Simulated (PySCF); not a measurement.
## Why did this PySCF run fail?

```python
from pyscf import gto, dft

mol = gto.M(
    atom='Ra 0 0 0; I 0 0 2.957',
    basis='crenbl',
    ecp={'Ra': 'crenbl', 'I': 'crenbl'},
    charge=0,
    spin=1,
    verbose=4,
)
mf = dft.UKS(mol, xc='b3lyp5')
mf = mf.sfx2c1e()
mf.kernel()
mf.mulliken_pop()
mf.dip_moment()
print('orbital energies (hartree):', [e[max(0, n-3):n+3].round(4) for e, n in zip(mf.mo_energy, mol.nelec)])
```

```bash
$ OMP_NUM_THREADS=1 python input.py
```

The log, shortened:

```
[earlier lines left out]

******** <class 'pyscf.x2c.sfx2c1e.sfX2C1eUKS'> ********
method = sfX2C1eUKS
initial guess = minao
damping factor = 0
level_shift factor = 0
DIIS = <class 'pyscf.scf.diis.CDIIS'>
SCF conv_tol = 1e-09
SCF max_cycles = 50
number electrons alpha = 14  beta = 13
XC functionals = b3lyp5

grids dens level: 3

******** <class 'pyscf.x2c.sfx2c1e.SpinFreeX2CHelper'> ********
approx = 1e
xuncontract = 1
Traceback (most recent call last):
  File "input.py", line 13, in <module>
    mf.kernel()
  File "<string>", line 2, in kernel
  File "pyscf/scf/hf.py", line 2099, in scf
    kernel(self, self.conv_tol, self.conv_tol_grad,
  File "pyscf/scf/hf.py", line 131, in kernel
    h1e = mf.get_hcore(mol)
          ^^^^^^^^^^^^^^^^^
  File "pyscf/x2c/sfx2c1e.py", line 93, in get_hcore
    hcore = self.with_x2c.get_hcore(mol)
            ^^^^^^^^^^^^^^^^^^^^^^^^^^^^
  File "pyscf/x2c/sfx2c1e.py", line 172, in get_hcore
    raise NotImplementedError
NotImplementedError
```

Q: Which setting is at fault, why, and what does a mended input give?

A: The spin-free X2C (on): spin-free X2C needs an all-electron basis and cannot be joined with a core potential. With this edit
```diff
- mf = mf.sfx2c1e()
```
the run finishes: E(SCF) = -135.509181 Eh, 13 cycles, ⟨S²⟩ = 0.750, μz(SCF) = -5.33 D.

The bond length is a typed value, not an optimised one. No search for the lowest solution was made.
